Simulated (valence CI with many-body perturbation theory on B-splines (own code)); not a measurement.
## Level structure of Rg⁴⁶⁺

Method: relativistic CI+MBPT: five valence electrons over a frozen Dirac-Fock core [Kr] 4d10 4f14, a basis of 11 s, 11 p, 10 d, 8 f, 5 g, 2 h functions for each j, with the one-electron correlation potential Σ1, the two-electron term Σ2, the three-electron term Σ3, Breit, model QED; selected CI, second order for the rest, scaled by the run's own slope (own B-spline code, finite nucleus).

No measured spectrum was set against this ion. As an estimate, large intervals hold to a few tenths of a per cent, small ones and those within an open d or f shell to about a per cent. The list stops below the first excitations out of the core. The start configuration was taken from a lighter ion of the sequence.

Levels 1 to 7 of 7, with energies above the lowest level, (5s^2 5p1/2^2 5p3/2) J=3/2. "Leading %" is the weight of the configuration and term that name the level; weights of strongly mixed levels are sums over their largest components and can fall short, so below about 35 % the name and the second component can differ from the true leading terms, or belong to a minority configuration. In the jj column 3d3/2^4 stands for four electrons in 3d with j = 3/2. Lifetimes count E1, E2, E3, M1 and M2 decay at the calculated energies, and are blank where another channel may lead or the interval is too uncertain; long ones can be off by a factor of two.

```json
{"No.": "1", "Configuration": "5s2 5p3", "Term": "2P°", "J": "3/2", "E (cm⁻¹)": "0", "Leading %": "49", "Lifetime": "", "Leading jj": "5s^2 5p1/2^2 5p3/2 (100 %)"}
{"No.": "2", "Configuration": "5s2 5p2 5d", "Term": "2D", "J": "3/2", "E (cm⁻¹)": "1342500", "Leading %": "43", "Lifetime": "17.7 ps", "Leading jj": "5s^2 5p1/2^2 5d3/2 (100 %)"}
{"No.": "3", "Configuration": "5s2 5p2 5d", "Term": "2D", "J": "5/2", "E (cm⁻¹)": "1733800", "Leading %": "36", "Lifetime": "1.26 ps", "Leading jj": "5s^2 5p1/2^2 5d5/2 (99 %)"}
{"No.": "4", "Configuration": "5s2 5p3", "Term": "4S°", "J": "3/2", "E (cm⁻¹)": "1990000", "Leading %": "55", "Lifetime": "7.27 ns", "Leading jj": "5s^2 5p1/2 5p3/2^2 (100 %)"}
{"No.": "5", "Configuration": "5s2 5p3", "Term": "2D°", "J": "5/2", "E (cm⁻¹)": "2024700", "Leading %": "100", "Lifetime": "12.8 ns", "Leading jj": "5s^2 5p1/2 5p3/2^2 (100 %)"}
{"No.": "6", "Configuration": "5s2 5p3", "Term": "2P°", "J": "1/2", "E (cm⁻¹)": "2073600", "Leading %": "100", "Lifetime": "8.98 ns", "Leading jj": "5s^2 5p1/2 5p3/2^2 (100 %)"}
{"No.": "7", "Configuration": "5s 5p4", "Term": "4P", "J": "5/2", "E (cm⁻¹)": "2882300", "Leading %": "68", "Lifetime": "1.27 ps", "Leading jj": "5s 5p1/2^2 5p3/2^2 (98 %)"}
```

The ionisation energy to 5s2 5p2 3P_0 of the next ion comes out as 1912.3 eV. All 7 levels together are meant to be complete up to 2945600 cm⁻¹.

The run behind this took 2.2 min of wall time on one thread of AMD EPYC 7R43 (Zen 3). The host was shared with other jobs.
